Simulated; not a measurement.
All numbers were calculated with an electronic-structure code.

A structure relaxed at PBE0-D4/def2-TZVP, charge 0, multiplicity 1:

Cartesian coordinates in Å:
```
F -0.714 -1.497 1.154
C -0.796 -0.893 -0.061
O -0.610 0.486 0.071
C 0.662 0.939 0.019
F 0.633 2.243 0.210
F 1.445 0.383 0.942
F 1.227 0.695 -1.170
H -1.805 -1.023 -0.448
H -0.043 -1.333 -0.719
```

(1) Give its formula and SMILES.

(2) Summarise the bond lengths by kind.

## Answers

(1) C2H2F4O, `FCOC(F)(F)F`.

(2) 4 × C–F 1.319 to 1.359 Å; 2 × C–O 1.351 to 1.398 Å; 2 × C–H 1.089 to 1.093 Å.

Wall time of a run on this molecule (9 atoms): PBE0-D4/def2-TZVP relaxation, 52 s. It ran on one NVIDIA H100 GPU, with 2 threads of AMD EPYC 7R13. The host and GPU were shared, and the program was a development build.
